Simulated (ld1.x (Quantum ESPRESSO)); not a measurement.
**Building the RRKJ potential for Rh (PBE, scalar-relativistic).**

- Element: rhodium
- Generator: ld1.x (Quantum ESPRESSO) 7.5
- Type: norm-conserving RRKJ (Kleinman–Bylander form)
- Functional: PBE
- Relativity: scalar-relativistic
- Frozen core: [Ar] 3d10
- Valence charge: 17
- Reference configuration: 4s2 4p6 4d7 5s0 5p0 (charge +2)
- Partial waves: 4s (bound): rc 1.05 bohr; 4p (bound): rc 1.00 bohr; 4d (bound): rc 1.25 bohr
- Local potential: all-electron potential smoothed inside 0.85 bohr (lloc = -1)
- Core correction: a·sin(br)/r model core, default radius (core density twice the valence density)

All-electron outer shells of the reference configuration (PBE, scalar-relativistic, ld1.x):

```tsv
shell	level (eV)	outermost node (bohr)	outermost maximum (bohr)
3d	-321.78	–	0.29
4s	-103.45	0.47	0.88
4p	-71.24	0.47	0.94
4d	-25.74	0.46	1.13
5s	-19.67	1.17	2.35
5p	-13.78	1.31	2.84
```

(1) Does this generation succeed?

Results:

(1) No. ld1.x (Quantum ESPRESSO) 7.5 stopped with "compute_phi: phi has nodes before r_c": the RRKJ expansion in Bessel functions gave a pseudo-wave with a node inside its radius. Before that it printed "This function has    1 nodes for 0 < r <    1.044".

The run behind this lasted 0.09 s of wall time on one thread (processor not recorded).
